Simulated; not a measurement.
Reactions of `CB1[SiH2]S1`.

Gas-phase electronic energies from the program, PBE0-D4/def2-TZVP geometries. CCSD(T)/CBS is the MP2 limit (def2-TZVPP, def2-QZVPP) plus CCSD(T) − MP2 in def2-TZVPP, frozen cores. This one scheme is used for every species, atoms too. No spin–orbit coupling; open shells (•) take unrestricted orbitals. Spin–orbit coupling would lower the free atoms: a little for B, C, S, Si. Bonds to Ti are less sure, by a few kJ/mol each and by 10 to 20 or more in all where they break to atoms, as the def2 sets lack core-valence functions. Scalar relativity is left out up to krypton. One conformer a species, not always the lowest. Close contacts that the SMILES don't draw, and that count in the energies: S···B 2.10 Å in `BC([SiH3])=S`.

| reaction | CCSD(T)/CBS(def2) (kJ/mol) |
| --- | --- |
| `CB1[SiH2]S1` → B• + C• + 5 H• + S• + Si• | 3187 |
| `CB1[SiH2]S1` → `B1[SiH2]S1` + `[CH2]` (triplet) | ? |
| `CB1[SiH2]S1` → `BC([SiH3])=S` | 200 |
| `CB1[SiH2]S1` + `[OH][Ti]([F])([SH])[Cl]` → `C[O][Ti]([F])([SH])[Cl]` + `B1[SiH2]S1` | 83 |
| `CB1[SiH2]S1` → `C[SiH]1BS1` | ? |
| `CB1[SiH2]S1` + `NCF` → `CNCF` + `B1[SiH2]S1` | 80 |
| `CB1[SiH2]S1` + NH₃ → `NB1[SiH2]S1` + CH₄ | -100 |
| `CB1[SiH2]S1` + H₂ → `B1[SiH2]S1` + CH₄ | ? |
| `CB1[SiH2]S1` → `BC1[SiH2]S1` | 110 |
| `CB1[SiH2]S1` + HCl → `ClB1[SiH2]S1` + CH₄ | -73 |

Fill in the missing values. (Estimate.)

The calculation gave: `CB1[SiH2]S1` → `B1[SiH2]S1` + `[CH2]` (triplet): +485.7 kJ/mol; `CB1[SiH2]S1` → `C[SiH]1BS1`: +4.7 kJ/mol; `CB1[SiH2]S1` + H₂ → `B1[SiH2]S1` + CH₄: -17.4 kJ/mol.

Largest T1 diagnostic: 0.025, for `[OH][Ti]([F])([SH])[Cl]`, so its coupled-cluster energy is less sure.

Wall-clock times of runs on species here (2 to 10 atoms): PBE0-D4/def2-TZVPP single point (16 runs), 0.05 to 9 s each on 2 to 4 threads, plus one NVIDIA H100 GPU for one of the runs; PBE0-D4/def2-TZVP vibrational analysis (14 runs), 0.15 s to 8.1 min each on 2 to 4 threads. They ran on various AMD EPYC and Arm Neoverse processors (where recorded). Some hosts and some GPUs were shared, so the times are rough. The program was a development build.
